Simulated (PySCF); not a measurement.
Al(F)(Me)2(SH2) (C2H8AlFS), SMILES S.[CH3][Al]([CH3])[F] (of its parts, which are bonded in the computed structure), neutral, multiplicity 1. Atoms are numbered in the order given.

```xyz
13

Al     0.6402     0.2549    -0.0038
F      1.1610    -0.8372    -1.1924
C      1.1406    -0.1850     1.8367
H      1.0924    -1.2696     2.0363
H      0.4958     0.3221     2.5758
H      2.1770     0.1295     2.0532
C      0.2350     2.0640    -0.6317
H     -0.4227     2.6108     0.0665
H     -0.2525     2.0633    -1.6221
H      1.1562     2.6644    -0.7344
S     -1.7518    -0.6804     0.0244
H     -1.8732    -0.7174    -1.3176
H     -1.3686    -1.9705     0.1024
```
Charge 0, spin multiplicity 1.

The structure is a stationary point at ωB97X-D3(BJ)/def2-SVP. The structure was generated by enumeration; whether it is a known compound was not checked.

Method: HF/def2-TZVP (PySCF).

Atomic charges (e):

```csv
atom,Löwdin,Mulliken
Al1,-0.17,0.91
F2,(withheld),-0.50
C3,-0.49,-0.64
H4,0.12,0.11
H5,0.12,0.11
H6,0.13,0.12
C7,-0.49,-0.64
H8,0.12,0.11
H9,0.12,0.11
H10,0.13,0.12
S11,(withheld),-0.20
H12,(withheld),0.20
H13,(withheld),0.20
```

Task: Complete the blanks. (An estimate is asked for; the answer gives what the named calculation found.)

Result: 
- F2, Löwdin: -0.13
- S11, Löwdin: 0.39
- H12, Löwdin: 0.07
- H13, Löwdin: 0.07
